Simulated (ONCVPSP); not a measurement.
# Rb (Z = 37): ONCV pseudisation with PBE, scalar-relativistic reference atom.

```json
{
  "Element": "Rb (Z = 37)",
  "Generator": "ONCVPSP 4.0.1",
  "Type": "optimised norm-conserving Vanderbilt (ONCV)",
  "Functional": "PBE",
  "Relativity": "scalar-relativistic",
  "Frozen core": "[Ar] 3d10 4s2",
  "Valence charge": "7",
  "Reference configuration": "4p6 5s0.75 5p0.25",
  "Partial waves": "5s: rc 4.00 bohr, ncon 4, nbas 8, qcut 2 1/bohr, 2 projectors, debl 0.4 Ha; 4p+5p: rc 2.50 bohr, ncon 4, nbas 9, qcut 4.5 1/bohr, 2 projectors; d scattering state at 0.16 Ha: rc 3.50 bohr, ncon 3, nbas 6, qcut 2.4 1/bohr, 2 projectors, debl 1.4 Ha",
  "Local potential": "polynomial inside 1.85 bohr (lpopt 5, dvloc0 0 Ha)",
  "Core correction": "Teter function, fcfact 3.75, rcfact 1.6"
}
```

All-electron outer shells of the reference configuration (PBE, scalar-relativistic, ld1.x):

| shell | level (eV) | outermost node (bohr) | outermost maximum (bohr) |
| --- | --- | --- | --- |
| 4s | -32.27 | 0.62 | 1.25 |
| 4p | -16.33 | 0.64 | 1.42 |
| 5s | -2.42 | 1.79 | 4.32 |
| 5p | -0.92 | 2.20 | 6.21 |

Question: Does the generator finish with these settings?

Answer: Yes, a potential is produced and its reference levels are reproduced.

Question: Estimate the cutoffs (Ha) at which the residual kinetic energy of the hardest occupied pseudo-wave falls to 1 and 0.1 mHa per electron.

Answer: 6.7 Ha and 8.2 Ha.

Question: What does a ghost test show?

Answer: Ghosts flagged at negative energy: s at -35.5 eV; GHOST(+) flagged for d at 207.6 eV, d at 361.7 eV. A true bound ghost makes a file unfit for plane-wave use.

Question: Which valence shell sets the plane-wave cutoff?

Answer: 4p: 7 Ha for 1 mHa per electron, against 4 Ha for 5p.

Its largest configuration-test error is +6.6 meV (4p6 5s0 5p0). 1 of 4 tests not solved or not reliable.

The ONCVPSP run behind this took 4 s (wall time) on one thread (processor not recorded).
